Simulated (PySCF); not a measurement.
Positional isomers: silole methyl. Gas-phase values, no solvent. Strings in code marks are SMILES.

The T1 excitation (TDA) from two functionals at the same geometries (PBE0-D3(BJ)/def2-TZVP), both in PySCF: PBE-D3(BJ)/def2-TZVP and PBE0-D3(BJ)/def2-TZVP. Excitations are Tamm–Dancoff values on a coarser integration grid. The basis has no diffuse functions, so Rydberg states are missing or too high.

```tsv
species	PBE-D3(BJ)/def2-TZVP (eV)	PBE0-D3(BJ)/def2-TZVP (eV)
`CC1=CC=C[SiH2]1`	2.66	2.62
`[SiH2]1C=CC(C)=C1`	2.80	2.75
`C[SiH]1C=CC=C1`	2.72	2.66
```

Over these rows, drawn at random from the members with no instability flagged (it was tested for open shells, ions and some series alone), PBE minus PBE0-D3(BJ): mean +0.05 eV, from +0.04 eV to +0.06 eV.
